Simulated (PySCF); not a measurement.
**Computed structure and properties of Gd(CH3)3**

System: Gd(CH3)3 (singlet in the valence; each metal's 4f electrons, 7 of them, lie in its core potential, out of spins and levels); start: displaced along the imaginary mode (C3). Method: PySCF 2.14.0, RKS BP86, Gd lcecp-1-SVP with ECP53, C def2-SVP, H def2-SVP; non-relativistic Hamiltonian with scalar-relativistic core potentials where named; density fitting; no spin-orbit coupling.

Input of the relaxation:

```python
mol = gto.M(atom='''
Gd    -0.00000     0.00000     0.03427
C      2.42152    -0.02089    -0.12084
H      2.84414     0.63257    -0.93501
H      2.85363     0.40069     0.83410
H      2.89586    -1.03238    -0.25000
C     -1.19267     2.10754    -0.12084
H     -1.96989     2.14681    -0.93501
H     -1.77382     2.27097     0.83410
H     -0.55386     3.02407    -0.25000
C     -1.22885    -2.08666    -0.12084
H     -0.87425    -2.77938    -0.93501
H     -1.07981    -2.67166     0.83410
H     -2.34199    -1.99170    -0.25000''',
    basis={'Gd': 'lcecp-1-SVP', 'C': 'def2-SVP', 'H': 'def2-SVP'},
    ecp={'Gd': 'lcecp-1-SVP'},
    charge=0, spin=0)
mf = dft.RKS(mol, xc='B88,P86')
mf.grids.atom_grid = (50, 194)  # f atoms: unpruned, at least (60, 302)
mf = mf.density_fit()  # fitting sets: Gd AutoAux, C def2-universal-JKFIT, H def2-universal-JKFIT
mf.conv_tol = 1e-08; mf.max_cycle = 55
mf.kernel(dm0)  # dm0: converged density of the start geometry
# quasi-Newton relaxation in Cartesian coordinates to a largest gradient under 0.00045 Eh/bohr, steps kept in the point group
```

Run from Python with OMP_NUM_THREADS=2; the lines above give its settings. Where DIIS fails, smearing, a level shift and second-order steps follow.
It took 2.8 min on 2 threads of Arm Neoverse V1, with other jobs on the host, from the converged density of the start.

Course of the relaxation:

```json
{"step": "0", "energy above end (eV)": "0.2142", "largest force component within the symmetry (eV/Å)": "0.239"}
{"step": "1", "energy above end (eV)": "0.1948", "largest force component within the symmetry (eV/Å)": "0.172"}
{"step": "2", "energy above end (eV)": "0.1667", "largest force component within the symmetry (eV/Å)": "0.191"}
{"step": "3", "energy above end (eV)": "0.1313", "largest force component within the symmetry (eV/Å)": "0.357"}
{"step": "4", "energy above end (eV)": "0.1131", "largest force component within the symmetry (eV/Å)": "0.348"}
{"step": "5", "energy above end (eV)": "0.0554", "largest force component within the symmetry (eV/Å)": "0.235"}
{"step": "6", "energy above end (eV)": "0.0421", "largest force component within the symmetry (eV/Å)": "0.406"}
{"step": "7", "energy above end (eV)": "0.0259", "largest force component within the symmetry (eV/Å)": "0.154"}
{"step": "15", "energy above end (eV)": "0.0006", "largest force component within the symmetry (eV/Å)": "0.022"}
{"step": "16", "energy above end (eV)": "0.0005", "largest force component within the symmetry (eV/Å)": "0.021"}
{"step": "17", "energy above end (eV)": "0.0003", "largest force component within the symmetry (eV/Å)": "0.017"}
{"step": "18", "energy above end (eV)": "0.0001", "largest force component within the symmetry (eV/Å)": "0.010"}
{"step": "19", "energy above end (eV)": "0.0000", "largest force component within the symmetry (eV/Å)": "0.007"}
{"step": "20", "energy above end (eV)": "0.0000", "largest force component within the symmetry (eV/Å)": "0.008"}
```
(The steps between are left out.)

Relaxed geometry (C3):

```xyz
13

Gd    0.0000    0.0000    0.9299
C     2.1796   -0.0040   -0.0509
H     2.2002    0.6599   -0.9476
H     2.9912    0.3589    0.6262
H     2.4786   -1.0211   -0.3980
C    -1.0863    1.8896   -0.0509
H    -1.6716    1.5755   -0.9476
H    -1.8065    2.4110    0.6262
H    -0.3550    2.6571   -0.3980
C    -1.0933   -1.8856   -0.0509
H    -0.5286   -2.2354   -0.9476
H    -1.1848   -2.7699    0.6262
H    -2.1236   -1.6360   -0.3980
```

```csv
contact,Å
Gd1–C2 (CH3),2.390
Gd1–C6 (CH3),2.390
Gd1–C10 (CH3),2.390
```

On the finer grid (75, 302):

```json
{"HOMO": "-5.04 eV", "LUMO": "-2.21 eV", "Dipole about the centre of mass": "4.32 D", "Set of Mulliken populations of Gd1 outside the core potential": "s 2.52, p 6.18, d 1.38, f 0.03", "D3(BJ) dispersion energy (not in the energies)": "-0.433 eV"}
```

```tsv
atom	Mulliken (e)	Löwdin (e)	spin (e)
Gd1	0.90	0.63	0.00
C2	-0.47	-0.36	0.00
H3	0.07	0.05	0.00
H4	0.05	0.04	0.00
H5	0.06	0.05	0.00
C6	-0.47	-0.36	0.00
H7	0.07	0.05	0.00
H8	0.05	0.04	0.00
H9	0.06	0.05	0.00
C10	-0.47	-0.36	0.00
H11	0.07	0.05	0.00
H12	0.05	0.04	0.00
H13	0.06	0.05	0.00
```

The 4f levels lie in the core potential and are missing. Their spin isn't counted.

On the grid (50, 194), as all that follows. Harmonic modes: 3 unstable but soft, so probably a saddle point, though modes this soft are near the noise (counted below −25 cm⁻¹); lowest -53 cm⁻¹ (negative: unstable), highest 3005 cm⁻¹, zero-point energy 2.597 eV.

Taking off one CH3 (charge -1, singlet; the rest: singlet) in vacuum, both parts rigid, costs 9.30 eV; the small basis without counterpoise inflates it. Most of it is the attraction of opposite charges; other ways to part are cheaper, and one spin state was tried for the rest.

Rigid scan of CH3 along the line from its metal:

| distance to C2 (Å) | energy (eV) |
| --- | --- |
| 2.09 | 0.552 |
| 2.19 | 0.215 |
| 2.29 | 0.047 |
| 2.39 | 0.000 |
| 2.49 | 0.037 |
| 2.59 | 0.132 |
| 2.79 | 0.423 |
| 3.09 | 0.956 |
| 3.49 | 1.641 |
| 3.99 | 2.327 |

One start shape was tried, so this needn't be the lowest isomer.

An lcecp potential fixes the number of 4f electrons, so in runs with it no electron can move into or out of that shell.
